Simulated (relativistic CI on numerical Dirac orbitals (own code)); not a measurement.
Calculated at this level of theory: Dirac-Coulomb-Breit CI, orbitals from a KLI potential per configuration, QED by a radiative potential, unscaled Slater integrals (own radial code, finite nucleus).

Configurations in the expansion (outside the closed core [Xe] 4f14): 5d¹⁰5f6s², 5d¹⁰5f²6s, 5d¹⁰6s²6p, 5d¹⁰5f6s6p, 5d¹⁰6s6p², 5d¹⁰5f6s6d, 5d¹⁰6s²5g, 5d⁹5f²6s², 5d¹⁰6s²6d, 5d¹⁰5f6s6f, 5d¹⁰5f²6d, 5d¹⁰5f6p6d, 5d¹⁰6s²7s, 5d¹⁰5f²5g, 5d¹⁰5f6s6g, 5d¹⁰6s²6f, 5d¹⁰6s6p6f, 5d¹⁰5f6s5g, 5d¹⁰6s6d², 5d¹⁰5f5g6p, 5d¹⁰5f6s7s, 5d¹⁰6s²7p, 5d⁹5f6s²5g, 5d¹⁰5f³, 5d⁹5f⁴, 5d¹⁰5f6p², 5d¹⁰6p³, 5d¹⁰5g6p², 5d⁹5f²6p², 5d¹⁰5f²6p, 5d⁹5f³6p, 5d¹⁰6s6p6d, 5d¹⁰6p²6d, 5d¹⁰6p6d², 5d¹⁰6s5g6p, 5d¹⁰5g6p6d. Double excitations out of closed p, d and f shells are left out; levels of such configurations are missing from the list, as are those of other unlisted configurations, and high levels can miss mixing partners. Some configurations lack a partner that the ground configuration has and come out too high, among them 5d¹⁰6s²7s, 5d¹⁰6s²6f, 5d¹⁰6s²7p, 5d⁹5f6s²5g.

At this charge transitions that keep the count of f electrons are usually good to a few per cent. Terms inside the open d or f shell come out 10 to 20 % too wide with unscaled integrals. Levels that differ in their count of f electrons can be misplaced by several ten thousand cm⁻¹, since the correlation energy of f electrons is missing or only estimated; rates across such gaps can be off by orders of magnitude.

Outline of the computed level scheme of Fm XX. Lowest level of each configuration: 5d¹⁰5f6s² ²F°5/2 at 0.0000 eV; 5d¹⁰6s²6p ²P°1/2 at 11.7012 eV; 5d¹⁰5f²6s ⁴H7/2 at 18.2574 eV; 5d¹⁰5f6s6p ⁴G5/2 at 28.6115 eV; 5d¹⁰5f³ ⁴I°9/2 at 40.8698 eV; 5d¹⁰6s6p² ⁴P1/2 at 45.1967 eV.

Some strong electric-dipole decays among the lowest 45 levels: 5d¹⁰6s6p² ⁴P1/2 → 5d¹⁰6s²6p ²P°1/2 (8.7e+09 s⁻¹); 5d¹⁰5f6s6p ²G7/2 → 5d¹⁰5f6s² ²F°7/2 (4.1e+09 s⁻¹); 5d¹⁰5f6s6p ⁴G9/2 → 5d¹⁰5f6s² ²F°7/2 (3.5e+09 s⁻¹); 5d¹⁰5f6s6p ⁴D5/2 → 5d¹⁰5f6s² ²F°5/2 (3.4e+09 s⁻¹); 5d¹⁰5f6s6p ²F5/2 → 5d¹⁰5f6s² ²F°7/2 (3.4e+09 s⁻¹); 5d¹⁰5f6s6p ⁴G7/2 → 5d¹⁰5f6s² ²F°5/2 (3.2e+09 s⁻¹); 5d¹⁰5f6s6p ⁴F3/2 → 5d¹⁰5f6s² ²F°5/2 (2.9e+09 s⁻¹); 5d¹⁰5f6s6p ⁴G5/2 → 5d¹⁰5f6s² ²F°5/2 (4.7e+08 s⁻¹).

LS names give the leading component of a level, which can be under half, so a name can repeat, a term be missing and a line seem to break the LS rules.

Timing: the run behind this took 12 s on one thread of Arm Neoverse V1. The host was shared, so the time is rough.
